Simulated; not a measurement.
One start relaxed at several levels (unnamed code in def2-TZVPD with def2 ECPs; the program runs unrestricted): [RuCl4]−, multiplicity 6.

```xyz
5

Ru    -0.0140     0.0143     0.0113
Cl    -0.0407     0.0113     2.4409
Cl     2.3601    -0.0914    -0.7647
Cl    -1.1481     2.0299    -0.8624
Cl    -1.1573    -1.9641    -0.8250
```
Charge -1, spin multiplicity 6.

Bonds are judged by distance (1.2 times the sum of covalent radii, 1.32 for bridging hydrogen, 1.5 where pieces are held stiffly; atoms across a flat four-ring of two O, N, S or halogen bridges, and doubly bridged s-block atoms, are not joined).

The multiplicity alone is fixed; the levels may sit in different spatial states.

```
level         first stationary point  lowering from it (kcal/mol)          final structure  point group  Cl–Ru bonds (Å)  lowest mode (cm⁻¹)  rough cost (core-s, shared machine)
------------  ----------------------  ---------------------------  -----------------------  -----------  ---------------  ------------------  -----------------------------------
r2SCAN                       minimum                          0.0  same bonds, tetrahedral           Td            2.344                  77                                  500
B3LYP (VWN5)                 minimum                          0.0  same bonds, tetrahedral           Td            2.368                  78                                  500
PBE0                         minimum                          0.0  same bonds, tetrahedral           Td            2.339                  78                                  500
```

At the end point <S²> = 8.76. Spin–orbit coupling is left out, which matters for heavy atoms.
r2SCAN: At this level the state lies 1.81 kcal/mol above the end found at multiplicity 4.
B3LYP (VWN5): At this level the state lies 2.87 kcal/mol above the end found at multiplicity 4.
PBE0: At this level the state lies 3.31 kcal/mol above the end found at multiplicity 4.
